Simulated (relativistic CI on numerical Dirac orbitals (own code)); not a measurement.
Computed by Dirac-Coulomb-Breit CI, orbitals from a KLI potential per configuration, model QED, unscaled Slater integrals (own radial code, finite nucleus).

The strongest absorption lines from the ground level of an ion, among the configurations computed and to levels below about 889 eV (vacuum wavelength in Å, gf): 14.048 (0.44), 28.160 (4), 28.624 (1), 30.228 (1.4), 40.931 (4), 44.435 (1.1), 45.854 (1.7), 47.461 (0.74).

Question: Which ion is it?
A. Pb XLVI
B. Rn L
C. Th LIV
D. Rn XLVIII

Answer: B. Rn L has 37 electrons and the ground level 4s2 4p6 4d 2D_3/2; the strongest line goes to 4s2 4p5 4d2 2D°_3/2. The pattern of lines fixes the number of electrons, and along that sequence the line energies rise steadily with the charge (about as its square where n changes within one kind of shell, about linearly where n is kept but much faster in heavy ions where fine structure, which grows about as Z⁴, sets the gap, and irregularly where shells cross), which fixes Z. Configurations outside the model, such as inner-shell arrays, can give stronger lines. At this charge energies of transitions that change n are usually good to better than 1 %, and those within a shell (Δn = 0) to a few per cent.

LS names give the leading component of a level, which can be under half, so a name can repeat, a term be missing and a line seem to break the LS rules.

Run time: the run behind this took 2.6 s of wall time on one thread of Arm Neoverse N1. The host was shared with other jobs, which can slow a run.
